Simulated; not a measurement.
Question: Coulomb parameter of the 5d shell of the gold ion Au3+ in the model configuration [Xe] 4f14 5d7 6s1, as a second difference U = [E(n + 0.5) + E(n - 0.5) - 2 E(n)] / (0.5)^2 with all orbitals relaxed. "Bare": the charge of the atom changes with n. "Screened": the 6s shell takes up the change at fixed total charge, which measures U(5d,5d) + U(6s,6s) - 2 U(5d,6s). Method: scalar-relativistic Kohn-Sham, PBEsol, spin-unpolarised, spherical densities, point nucleus; computed with a radial shooting solver on a logarithmic mesh with Libxc functionals. Estimate both.

Answer: U(bare) = 14.086 eV, U(screened by 6s) = 1.391 eV, against the Slater integral F0(5d,5d) = 17.473 eV with frozen orbitals.

Run times: 5 timed runs behind this needed 0.21 to 0.22 s of wall time each (median 0.21 s), on one thread (processor not recorded).
